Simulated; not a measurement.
Results of a calculation; reference values are marked as such.
Excited configurations of No: one electron is placed in a higher orbital outside [Rn] 5f14 7s1. The ground configuration is [Rn] 5f14 7s2. Code: a radial shooting solver on a logarithmic mesh with Libxc functionals. Model: scalar-relativistic Kohn-Sham, PBE, spin-polarised, spherical densities, finite nucleus; open shells are filled with parallel spins first (spin-orbit coupling, left out, can overturn this in heavy ions); Fermi nuclear charge, rms radius 5.9 fm (estimated from 0.836 A^(1/3) + 0.57 fm). Excitation = E - E(ground); binding = E(ion) - E, where the ion is the core of charge +1; n* = 1/sqrt(2 binding) in atomic units, and the quantum defect is n - n*.

| outer orbital | excitation (eV) | binding (eV) | n* | eigenvalue (eV) | <r> (bohr) |
|---|---|---|---|---|---|
| 6d | 3.365 | 3.314 | 2.026 | -0.852 | 4.376 |
| 6f | 5.702 | 0.976 | 3.733 | -0.473 | 16.36 |
| 7p | 3.072 | 3.607 | 1.942 | -1.878 | 5.595 |
| 7d | 5.183 | 1.496 | 3.016 | -0.783 | 11.94 |
| 7f | 5.989 | 0.690 | 4.440 | -0.404 | 27.64 |

The Delta-SCF ionisation energy is 6.679 eV (NIST Atomic Spectra Database: 6.626 eV, measured). Self-interaction in the functional shifts the binding energies and quantum defects, so they are the method's values and not measured ones.

Cost: 7 timed runs behind this took 0.43 to 0.72 s of wall time each (median 0.52 s), on one thread (processor not recorded).
